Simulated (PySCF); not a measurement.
Calculated properties of `[O]=[W-2](=[O])(=[O])=[S]` ([WO3S]2-)

Compound: [WO3S]2- (charge -2 and singlet state).
Bonds: W1–O2, W1–O3, W1–O4, W1–S5.

**PBE0-D3(BJ)/def2-SVP geometry optimisation, gas phase, def2 core potentials past Kr (PySCF)**

```
Point group                  : C3v
Rotational constants A, B, C : 3.830, 2.056, 2.056 GHz
```

From KT2/pcSseg-1 (def2-TZVP on W) ground state (PySCF):

```
HOMO energy   : 4.30 eV
LUMO energy   : 8.60 eV
HOMO–LUMO gap : 4.30 eV
```

Monoisotopic mass to charge of the ion (most abundant isotopes, electron mass counted): 131.9544.

The rotational constants are those of a prolate symmetric top. With B = h/(8π²I), that is 505.379 GHz u Å² over I, the principal moments of inertia are 131.9, 245.8 and 245.8 u Å² (most abundant isotopes).

Whether so highly charged an anion holds all its electrons in the gas phase wasn't checked; a finite basis holds them in any case. No counter-ion or solvent screens the charge of this multiply charged ion. Atoms past krypton carry effective core potentials; spin–orbit coupling is left out. The geometry's basis has no diffuse functions, a weakness for an anion. The HOMO energy is positive, so at this level the finite basis confines the outermost electrons. No diffuse functions stand in pcSseg-1 (def2-TZVP on W), which bears on an anion's orbital energies.

Wall-clock times with 5 atoms in the input: KT2/pcSseg-1 W:def2-TZVP NMR shielding, 12 s; PBE0-D3(BJ)/def2-SVP geometry optimisation, 41 s. They ran on one thread (processor not recorded). This isn't a like-for-like benchmark.
